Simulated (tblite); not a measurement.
Problem. What does the GFN2-xTB structure of `CC[Si@H]([SiH3])[SiH2]C` look like in three dimensions?

Solution. 
```
atom  x, y, z in Å
C1    -2.243   -1.740    0.074
C2    -2.034   -0.233    0.015
Si3   -0.279    0.298    0.570
Si4   -0.112    2.609    0.387
Si5    1.313   -0.954   -0.584
C6     3.010   -0.137   -0.335
H7    -1.557   -2.248   -0.603
H8    -3.261   -2.006   -0.208
H9    -2.061   -2.111    1.080
H10   -2.781    0.253    0.645
H11   -2.223    0.111   -1.004
H12   -0.227   -0.073    2.006
H13   -1.067    3.376    1.192
H14    1.218    3.068    0.796
H15   -0.294    3.070   -0.994
H16    1.444   -2.358   -0.159
H17    1.063   -1.019   -2.034
H18    3.272   -0.091    0.718
H19    3.017    0.880   -0.718
H20    3.796   -0.684   -0.845
```

Orientation and origin are arbitrary. Atoms count from 1 in this order. Of the pairs four or more bonds apart, Si5···H7 is among the closest relative to their van der Waals radii: 3.15 Å, 95 % of the sum of Bondi's values. Si4 (SiH3 silicon) is distorted tetrahedral (angles from 105.8° to 115.5°). Si3 (SiH silicon) is distorted tetrahedral (angles from 104.1° to 116.5°). Si5 (SiH2 silicon) is distorted tetrahedral (angles from 104.9° to 115.5°).

Bonds between heavy atoms (Å): C1–C2 1.522, C2–Si3 1.916, Si3–Si4 2.325, Si3–Si5 2.331, Si5–C6 1.900.

The geometry is computed with GFN2-xTB (gas phase).

Point group: C1 (no symmetry element, even within 0.4 Å). Its GFN2-xTB frequencies are all real (lowest 25 cm⁻¹). The numbers are those of one conformer (C1–C2–Si3–Si4 179°, C2–Si3–Si5–C6 167°).

Wall time of the runs with 20 atoms in the input: GFN2-xTB harmonic vibrations run, 1.5 s; GFN2-xTB geometry optimisation, 2.1 s. They ran on one thread of Arm Neoverse N1. This isn't a like-for-like benchmark. The hosts were shared with other jobs, which can slow a run.
